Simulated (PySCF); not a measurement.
A species of formula C5H8FN has this rotational fingerprint, computed with PBE0/def2-SVPD in PySCF (dipole) on a GFN2-xTB geometry, gas phase:

- Rotational constants: A = 5719, B = 1347, C = 1105 MHz
- Dipole components: |μa| = 2.02 D, |μb| = 1.33 D, |μc| = 0.04 D
- Inertial defect: -6.28 u·Å²
- κ: -0.90

Question: Which structure is it? (One computed conformer of each.)
A. `[F:1][C@H:2]1[CH2:3][CH2:4][CH:5]=[N:6][CH2:7]1` with F1–C2–C3–C4 180°, C2–C3–C4–C5 -45°, C3–C4–C5–N6 16°, C5–N6–C7–C2 15°
B. `[CH3:1]/[N:2]=[C:3]([CH3:4])/[CH:5]=[CH:6]/[F:7]` with N2–C3–C5–C6 2°
C. `[CH3:1][CH2:2][CH2:3][C@H:4]([F:5])[C:6]#[N:7]` with C1–C2–C3–C4 178°, C2–C3–C4–F5 -174°
D. `[CH2:1]=[CH:2][C@@H:3]([F:4])/[CH:5]=[N:6]\[CH3:7]` with C1–C2–C3–F4 -14°, C2–C3–C5–N6 78°
E. `[CH3:1][C:2]([CH3:3])([C:4]#[N:5])[CH2:6][F:7]` with C1–C2–C6–F7 61°
F. `[CH2:1]=[N:2][C:3](=[CH2:4])[CH2:5][CH2:6][F:7]` with C1–N2–C3–C4 -51°, N2–C3–C5–C6 63°, C3–C5–C6–F7 -178°

Answer: B. It is C/N=C(C)/C=C/F, an asymmetric top. The candidates at the same level (rigid rotor, commonest isotopes):

| SMILES | A (MHz) | B (MHz) | C (MHz) | μa (D) | μb (D) | μc (D) | Δ (u·Å²) | point group | rotor |
| --- | --- | --- | --- | --- | --- | --- | --- | --- | --- |
| F[C@H]1CCC=NC1 | 4763 | 2391 | 1701 | 1.22 | 2.03 | 0.43 | -20.33 | C1 | asymmetric top |
| C/N=C(C)/C=C/F | 5719 | 1347 | 1105 | 2.02 | 1.33 | 0.04 | -6.28 | near Cs | asymmetric top |
| CC(C)(C#N)CF | 4007 | 1854 | 1762 | 2.09 | 1.24 | 0.00 | -111.88 | Cs | near-prolate asymmetric top |
| C=C[C@@H](F)/C=N\C | 4474 | 1719 | 1407 | 0.13 | 1.72 | 1.24 | -47.76 | C1 | asymmetric top |
| C=NC(=C)CCF | 5412 | 1403 | 1191 | 2.84 | 0.41 | 0.20 | -29.25 | C1 | asymmetric top |
| CCC[C@H](F)C#N | 4001 | 1577 | 1203 | 3.18 | 1.71 | 1.21 | -26.45 | C1 | asymmetric top |

`C=NC(=C)CCF` has C 8 % too high; `F[C@H]1CCC=NC1` has B 78 % too high; `CCC[C@H](F)C#N` has A 30 % too low; `CC(C)(C#N)CF` has C 60 % too high; `C=C[C@@H](F)/C=N\C` has B 28 % too high. No structure here is proved a minimum.

Timing: 6 timed runs behind this (TDDFT PBE0/def2-SVPD; inputs of 15 atoms) took 22 to 89 s of wall time each (median 35 s), on one thread of various Arm Neoverse processors (where recorded). Some hosts were shared with other jobs.
